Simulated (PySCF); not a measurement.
# Computed structure and properties of Nd(NC)3

System: Nd(NC)3 (singlet in the valence; each metal's 4f electrons, 3 of them, lie in its core potential, out of spins and levels); start: template (D3h). Method: PySCF 2.14.0, RKS B3LYP, Nd lcecp-1-SVP with ECP49, N def2-SVP, C def2-SVP; non-relativistic Hamiltonian with scalar-relativistic core potentials where named; density fitting; no spin-orbit coupling.

Input of the relaxation:

```python
mol = gto.M(atom='''
Nd     0.00000    -0.00000    -0.00000
N      2.40176    -0.00002    -0.00000
C      3.58175    -0.00003    -0.00000
N     -1.20086     2.07999    -0.00000
C     -1.79085     3.10190    -0.00000
N     -1.20089    -2.07997     0.00000
C     -1.79090    -3.10187     0.00000''',
    basis={'Nd': 'lcecp-1-SVP', 'N': 'def2-SVP', 'C': 'def2-SVP'},
    ecp={'Nd': 'lcecp-1-SVP'},
    charge=0, spin=0)
mf = dft.RKS(mol, xc='B3LYP')
mf.grids.atom_grid = (50, 194)  # f atoms: unpruned, at least (60, 302)
mf = mf.density_fit()  # fitting sets: Nd AutoAux, N def2-universal-JKFIT, C def2-universal-JKFIT
mf.conv_tol = 1e-08; mf.max_cycle = 55
mf.kernel(dm0)  # dm0: converged density of the start geometry
# quasi-Newton relaxation in Cartesian coordinates to a largest gradient under 0.00045 Eh/bohr, steps kept in the point group
```

Run from Python with OMP_NUM_THREADS=2; the lines above give its settings. Where DIIS fails, smearing, a level shift and second-order steps follow.
It took 20 s on 2 threads of Intel(R) Xeon(R) 6975P-C (Granite Rapids), on a shared host, from the converged density of the start.

Course of the relaxation:

```json
{"step": "0", "energy above end (eV)": "0.3119", "largest force component within the symmetry (eV/Å)": "2.341"}
{"step": "1", "energy above end (eV)": "0.1114", "largest force component within the symmetry (eV/Å)": "1.251"}
{"step": "2", "energy above end (eV)": "0.0008", "largest force component within the symmetry (eV/Å)": "0.193"}
{"step": "3", "energy above end (eV)": "0.0000", "largest force component within the symmetry (eV/Å)": "0.017"}
{"step": "4", "energy above end (eV)": "0.0000", "largest force component within the symmetry (eV/Å)": "0.000"}
```

Relaxed geometry (D3h):

```xyz
7

Nd    0.0000    0.0000    0.0000
N     2.2760    0.0000    0.0000
C     3.4647    0.0000    0.0000
N    -1.1380    1.9711    0.0000
C    -1.7323    3.0005    0.0000
N    -1.1380   -1.9710    0.0000
C    -1.7324   -3.0005    0.0000
```

```
    contact      Å
Nd1–N2 (NC)  2.276
Nd1–N4 (NC)  2.276
Nd1–N6 (NC)  2.276
```

On the finer grid (75, 302):

* HOMO: -8.39 eV
* LUMO: -3.87 eV
* Dipole about the centre of mass: 0.00 D
* Set of Mulliken populations of Nd1 outside the core potential: s 2.20, p 6.24, d 1.17, f 0.06
* D3(BJ) dispersion energy (not in the energies): -0.365 eV

```tsv
atom	Mulliken (e)	Löwdin (e)	spin (e)
Nd1	1.33	0.90	0.00
N2	-0.31	-0.24	0.00
C3	-0.13	-0.06	0.00
N4	-0.31	-0.24	0.00
C5	-0.13	-0.06	0.00
N6	-0.31	-0.24	0.00
C7	-0.13	-0.06	0.00
```

The 4f levels lie in the core potential and are missing. Their spin isn't counted.

On the grid (50, 194), as all that follows. Harmonic modes: 1 unstable but soft, so probably a saddle point, though modes this soft are near the noise (counted below −25 cm⁻¹); lowest -28 cm⁻¹ (negative: unstable), highest 2126 cm⁻¹, zero-point energy 0.523 eV.

Taking off one NC (charge -1, singlet; the rest: singlet) in vacuum, both parts rigid, costs 8.71 eV; the small basis without counterpoise inflates it. Most of it is the attraction of opposite charges; other ways to part are cheaper, and one spin state was tried for the rest.

Rigid scan of NC along the line from its metal:

```csv
distance to N2 (Å),energy (eV)
1.98,0.868
2.08,0.336
2.18,0.074
2.28,0.000
2.38,0.057
2.48,0.202
2.68,0.641
2.98,1.426
3.38,2.404
3.88,3.347
```

One start shape was tried, so this needn't be the lowest isomer.

An lcecp potential fixes the number of 4f electrons, so in runs with it no electron can move into or out of that shell.
